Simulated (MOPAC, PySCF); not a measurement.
Isomers of CH4S3. Isolated molecules, 0 K electronic values unless said otherwise. One relaxed conformer stands for each flexible species; it need not be the lowest. Strings in code marks are SMILES.

Quantity: vertical ionisation energy (energy after one electron is removed minus that of the parent at the parent's geometry), in eV.

Level 1: B3LYP/6-31G* // B3LYP-D3(BJ)/def2-TZVP (PySCF)
Level 2: minus the HOMO energy of HF/3-21G // B3LYP-D3(BJ)/def2-TZVP (PySCF)
Level 3: minus the HOMO energy of PM7 // B3LYP-D3(BJ)/def2-TZVP (MOPAC)
Level 4: minus the HOMO energy of SVWN5/6-31G* // B3LYP-D3(BJ)/def2-TZVP (PySCF)

```json
[
 {"species": "`CSSS` (C–S–S–S torsion 83°, S–S–S–H torsion -91°)", "level 2": "10.10", "level 3": "9.06", "level 4": "5.92"},
 {"species": "`SCSS`", "level 2": "10.06", "level 3": "9.03", "level 4": "5.73"}
]
```

Problem. What does level 1 give for each?

Solution. 
- `CSSS` (C–S–S–S torsion 83°, S–S–S–H torsion -91°): 9.05
- `SCSS`: 8.90
